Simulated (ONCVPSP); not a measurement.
# Building the ONCV potential for Ga (Z = 31) (PBEsol, scalar-relativistic).

Ga, optimised norm-conserving Vanderbilt (ONCV), made with ONCVPSP 4.0.1 (PBEsol, scalar-relativistic). Core [Ar], reference 3d10 4s2 4p1. Waves: 4s: rc 2.05 bohr, ncon 5, nbas 8, qcut 2.9 1/bohr, 2 projectors, debl 4 Ha; 4p: rc 2.80 bohr, ncon 4, nbas 8, qcut 2.5 1/bohr, 2 projectors, debl 2.4 Ha; 3d: rc 1.10 bohr, ncon 4, nbas 8, qcut 12.8 1/bohr, 2 projectors, debl 2.1 Ha. Local part: polynomial inside 0.70 bohr (lpopt 5, dvloc0 0 Ha). Core correction: Teter function, fcfact 2.5, rcfact 1.05.

All-electron outer shells of the reference configuration (PBEsol, scalar-relativistic, ld1.x):

```tsv
shell	level (eV)	outermost node (bohr)	outermost maximum (bohr)
3s	-147.78	0.27	0.56
3p	-98.68	0.24	0.56
3d	-19.16	–	0.53
4s	-8.96	0.81	1.90
4p	-2.57	0.87	2.53
```

(1) Estimate the cutoffs (Ha) at which the residual kinetic energy of the hardest occupied pseudo-wave falls to 1 and 0.1 mHa per electron.

(2) What does a ghost test show?

(3) Which valence shell sets the plane-wave cutoff?

## Answers

(1) 74 Ha and 89 Ha.

(2) Ghosts flagged at negative energy: s at -140.4 eV; GHOST(+) flagged for p at 18.3 eV. A true bound ghost makes a file unfit for plane-wave use.

(3) 3d: 74 Ha for 1 mHa per electron, against 26 Ha for 4s.

Its largest configuration-test error is -20 meV (3d10 4s1 4p0). 1 of 4 tests not solved or not reliable.

Run time: the ONCVPSP run behind this took 4.9 s on one thread (processor not recorded).
